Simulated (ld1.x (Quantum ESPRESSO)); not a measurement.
neodymium (Nd): ultrasoft pseudisation with PBE, fully relativistic reference atom.

- Element: neodymium (Nd)
- Generator: ld1.x (Quantum ESPRESSO) 7.5
- Type: ultrasoft
- Functional: PBE
- Relativity: fully relativistic
- Frozen core: [Kr] 4d10 4f3
- Valence charge: 11
- Reference configuration: 5s2 5p6 5d1 6s2 6p0
- Partial waves: 5s (bound): rcut 2.05, rcutus 2.55 bohr; 6s (bound): rcut 2.05, rcutus 2.55 bohr; 5p (bound): rcut 2.80, rcutus 3.65 bohr; 6p (bound, empty): rcut 2.80, rcutus 3.65 bohr; 5d (bound): rcut 2.80, rcutus 3.20 bohr; 5d channel at 0.35 Ry: rcut 2.80, rcutus 3.20 bohr
- Local potential: all-electron potential smoothed inside 2.95 bohr (lloc = -1)
- Core correction: Bessel-smoothed model core, default radius (core density twice the valence density)
- Augmentation charge: PSQ, inside the norm-conserving radii

Open shells are filled in proportion to 2j + 1 (rel_dist='average').

What the tests gave:

- Configuration tests: test run stopped at test 5 of 7 (negative rho), 2 before it not solved; not counted: 5s2 5p6 5d1 6s0 6p0 (solver errors, printed error -136 eV); 5s2 5p6 5d0 6s0 6p0 (solver errors, printed error -525 eV)
- Lowest eigenvalue of the overlap operator: -0.05 (s channel); it is negative, so in a basis up to 400 Ry S is not positive definite and the file is unfit for use
- Density cutoff estimated by the generator: 72 Ry

The ghost test of this file was not conclusive. Its overlap operator is not positive definite in a basis up to 400 Ry (lowest eigenvalue s -0.05), so the file is unfit for use: the generalised eigenproblem breaks down once the basis is large enough, and its test numbers describe a broken file.

Generation and tests took about 3.9 s on one core of a shared server CPU.
